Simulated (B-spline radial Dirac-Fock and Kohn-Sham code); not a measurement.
Model: multi-electron Dirac-Fock with separately optimised hole states, Breit and Lamb-shift corrections added in first order. Program: an atomic code on a B-spline grid. Free neutral atoms.

Q: Order these X-ray lines by photon energy, lowest first.
A. Pm Kβ1
B. Eu Kβ2'
C. Md Lγ6
D. Lr Lγ5
E. Sb Kβ1
F. Cd Kβ2'

A: F (26639.7 eV), D (26917.7 eV), C (27277.4 eV), E (29721.6 eV), A (43822.4 eV), B (48248.4 eV).

Values without a named source are computed, but for edge energies of neutral atoms, which are taken from tables.
